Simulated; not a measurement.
All-electron atom: Po XXXVIII in [Kr] 4d10 4f1. Method: Dirac Kohn-Sham, exchange-only PBE, spin-unpolarised, spherical densities, finite nucleus; open shells fill j = l - 1/2 first; Fermi nuclear charge, rms radius 5.5628 fm; computed with a radial shooting solver on a logarithmic mesh with Libxc functionals.

Radial electron density D(r) = 4 pi r^2 rho(r):

r (bohr),D(r) (e/bohr)
0.0008561,11.46
0.001088,16.14
0.001395,22.72
0.001773,31.17
0.002254,42.03
0.002865,55.43
0.003642,71.09
0.004668,88.61
0.005934,104.9
0.007543,117.8
0.009589,124.3
0.01219,123.0
0.01562,115.8
0.01986,110.2
0.02525,115.1
0.03209,133.3
0.0408,153.9
0.05228,157.9
0.06646,140.9
0.08449,127.8
0.1074,139.0
0.1365,146.6
0.1736,113.0
0.2224,69.63
0.2828,68.31
0.3595,72.01
0.457,43.46
0.5809,12.76
0.7444,1.506
0.9464,0.06895
1.203,0.0009204

D(r) has 4 maxima, at r = 0.0104, 0.0479, 0.129, 0.332 bohr, and minima at 0.0205, 0.0852, 0.249 bohr, inside which lie 2.04, 11.09, 29.21 electrons.

The run behind this took 0.1 s (wall time) on one thread (processor not recorded).
